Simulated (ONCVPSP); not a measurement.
# Building the ONCV potential for plutonium (PBE, scalar-relativistic).

```json
{
  "Element": "plutonium (Pu)",
  "Generator": "ONCVPSP 4.0.1",
  "Type": "optimised norm-conserving Vanderbilt (ONCV)",
  "Functional": "PBE",
  "Relativity": "scalar-relativistic",
  "Frozen core": "[Xe] 4f14 5d10",
  "Valence charge": "16",
  "Reference configuration": "5f6 6s2 6p6 7s1 (charge +1)",
  "Partial waves": "6s+7s: rc 2.45 bohr, ncon 4, nbas 9, qcut 5.9 1/bohr, 3 projectors, debl 0.6 Ha; 6p: rc 2.30 bohr, ncon 4, nbas 8, qcut 6.4 1/bohr, 2 projectors, debl 4 Ha; d scattering state at 0.07 Ha: rc 2.45 bohr, ncon 4, nbas 8, qcut 3.6 1/bohr, 2 projectors, debl 2.5 Ha; 5f: rc 1.85 bohr, ncon 5, nbas 10, qcut 10.9 1/bohr, 1 projector",
  "Local potential": "polynomial inside 1.75 bohr (lpopt 5, dvloc0 0 Ha)",
  "Core correction": "Teter function, fcfact 4, rcfact 1.05"
}
```

In the d channel the program set the typed energies aside and used 0.050, 2.550 Ha.

Results:

```json
{
  "Cutoffs needed": "42 Ha and 48 Ha (the cutoffs (Ha) at which the residual kinetic energy of the hardest occupied pseudo-wave falls to 1 and 0.1 mHa per electron)",
  "Ghost test": "no bound ghost flagged; GHOST(+) flagged for s at 139.8 eV, p at 182.7 eV",
  "Largest excitation error": "-131 meV (all-electron minus pseudo) for 5f6 6s1 6p6 7s2, out of 4 test configurations",
  "rms error of d²Exc/dni dnj": "4.99 mHa without and 3.14 mHa with the model core"
}
```

Generation and tests took about 5 s on one core of a shared server CPU.
